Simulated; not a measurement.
The same group exchange along the group B, Al, Ga, In.

Gas-phase electronic energies from the program, PBE0-D4/def2-TZVP geometries. CCSD(T)/CBS is the MP2 limit (def2-TZVPP, def2-QZVPP) plus CCSD(T) − MP2 in def2-TZVPP, frozen cores. This one scheme is used for every species. Double bonds are as drawn, so ΔE can hold a change between cis and trans. Functionals use def2-TZVPP. def2 core potentials past Kr. For Ga, In, Se outer-core shells are correlated without core-valence functions, which leaves a few kJ/mol of doubt a bond. Scalar relativity is left out up to krypton. Each species was taken in one conformer, which may not be the lowest.

```tsv
reaction	MP2/CBS(def2) (eV)	RPA@PBE/def2-TZVPP (eV)	r2SCAN-D4 (eV)	ωB97X-V (eV)
`ClB(Cl)[SeH]` + `O/C=C\Cl` → `O/C=C(/Cl)[SeH]` + `ClBCl`	1.34	1.23	1.37	1.29
`[Cl][Al]([Cl])[SeH]` + `O/C=C\Cl` → `O/C=C(/Cl)[SeH]` + `[Cl][AlH][Cl]`	1.92	1.79	1.95	1.87
`[Cl][Ga]([Cl])[SeH]` + `O/C=C\Cl` → `O/C=C(/Cl)[SeH]` + `[Cl][GaH][Cl]`	1.74	1.65	1.76	1.70
`[Cl][In]([Cl])[SeH]` + `O/C=C\Cl` → `O/C=C(/Cl)[SeH]` + `[Cl][InH][Cl]`	1.82	1.67	1.78	1.73
```

**Question.** Give the CCSD(T)/CBS values in the same order. (Estimate.)

**Answer.** Computed: 1.33, 1.93, 1.75, 1.81 eV.

Largest T1 diagnostic: 0.013, for `[Cl][InH][Cl]`.

Wall-clock times of runs on species here (4 to 8 atoms): PBE0-D4/def2-TZVPP single point (10 runs), 0.9 to 6 s each; PBE0-D4/def2-TZVP vibrational analysis (10 runs), 11 s to 2.3 min each. They ran on 2 to 4 threads of various AMD EPYC and Arm Neoverse processors (where recorded). Some hosts were shared, and the program was a development build.
